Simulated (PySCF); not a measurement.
CH₃ClSZn, SMILES [Cl][Zn][S]C.

Geometry: PBE0-D3(BJ)/def2-SVP. The structure was generated by enumeration; whether it is a known compound was not checked. The values are those of a single conformer.

Two levels are set side by side: PBE/def2-TZVP (PySCF) and M06-2X/def2-TZVP (PySCF). Same geometry, gas phase. Differences are taken from unrounded values.

```json
[
 {"quantity": "orbital gap (eV)", "M06-2X": "7.64"},
 {"quantity": "highest occupied level (eV)", "M06-2X": "-8.24"},
 {"quantity": "lowest empty level (eV)", "M06-2X": "-0.61"},
 {"quantity": "dipole moment (D)", "M06-2X": "2.03"},
 {"quantity": "mean polarisability (bohr³)", "M06-2X": "65.9"}
]
```

### Question
What does PBE give, and how far is it from M06-2X? (An estimate is asked for; the answer gives what the named calculation found.)

### Answer

| quantity | PBE | PBE minus M06-2X |
|---|---|---|
| orbital gap (eV) | 3.82 | -3.82 |
| highest occupied level (eV) | -5.91 | 2.34 |
| lowest empty level (eV) | -2.09 | -1.48 |
| dipole moment (D) | 2.13 | 0.10 |
| mean polarisability (bohr³) | 70.8 | 4.9 |

Without exact exchange PBE keeps part of each electron's self-repulsion, which lifts occupied levels and narrows the gap. Loosely held outer electrons make PBE densities more polarisable. Differences between two approximate levels are no errors against the true value.

Rough cost on one machine, each run with all the roots and properties that it gave: M06-2X against PBE about 4 times.
